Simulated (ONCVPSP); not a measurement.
plutonium: excitation energies, all-electron against ONCV

ONCVPSP 4.0.1 input, shortened (lines: element, Z, core and valence counts, functional; n l f; lmax; l rc ep ncon nbas qcut; lloc lpopt rc5 dvloc0; l nproj debl; icmod fcfact rcfact), PBE, scalar-relativistic:

```
  Pu 94.00   13    5        4      upf
    1    0    2.00
    2    0    2.00
    2    1    6.00
    3    0    2.00
    3    1    6.00
    3    2   10.00
    4    0    2.00
    4    1    6.00
    4    2   10.00
    4    3   14.00
    5    0    2.00
    5    1    6.00
    5    2   10.00
    5    3    5.00
    6    0    2.00
    6    1    6.00
    6    2    1.00
    7    0    2.00
    3
    0    2.65    0.00    4    7    3.70
    1    2.00    0.00    5    9    4.90
    2    2.80    0.00    4    7    3.10
    3    1.40    0.00    3    8   11.30
    4    5    1.20    6.00
    0    2    3.50
    1    1    4.00
    2    2    2.50
    3    2    1.80
    2    0.60    0.60
```

Energies are relative to the spin-unpolarised reference configuration 5f5 6s2 6p6 6d1 7s2; without spin polarisation the order of configurations can differ from experiment.

Problem. Give the all-electron excitation energy and the error of the potential for: 5f6 6s2 6p6 6d0 7s2; 5f6 6s2 6p6 6d0 7s1; 5f6 6s2 6p6 6d0 7s0; 5f5 6s2 6p6 6d1 7s1.

Solution.

```json
{"valence configuration": "5f6 6s2 6p6 6d0 7s2", "charge": "0", "ΔE all-electron (eV)": "-1.828", "error AE − PS (meV)": "-27"}
{"valence configuration": "5f6 6s2 6p6 6d0 7s1", "charge": "+1", "ΔE all-electron (eV)": "4.501", "error AE − PS (meV)": "-19"}
{"valence configuration": "5f6 6s2 6p6 6d0 7s0", "charge": "+2", "ΔE all-electron (eV)": "16.221", "error AE − PS (meV)": "-9.0"}
{"valence configuration": "5f5 6s2 6p6 6d1 7s1", "charge": "+1", "ΔE all-electron (eV)": "6.925", "error AE − PS (meV)": "-4.7"}
```

Levels in the configuration 5f6 6s2 6p6 6d0 7s1:

| level | all-electron (eV) | pseudo (eV) |
| --- | --- | --- |
| 5f | -8.111 | -8.175 |
| 6s | -55.221 | -54.976 |
| 6p | -28.594 | -28.634 |
| 7s | -8.927 | -8.911 |

Note: ghosts flagged at negative energy: s at -46.9 eV, p at -3.5 eV; no localised positive-energy state flagged. A true bound ghost makes a file unfit for plane-wave use.

Timing: the ONCVPSP run behind this took 5.1 s of wall time on one thread (processor not recorded).
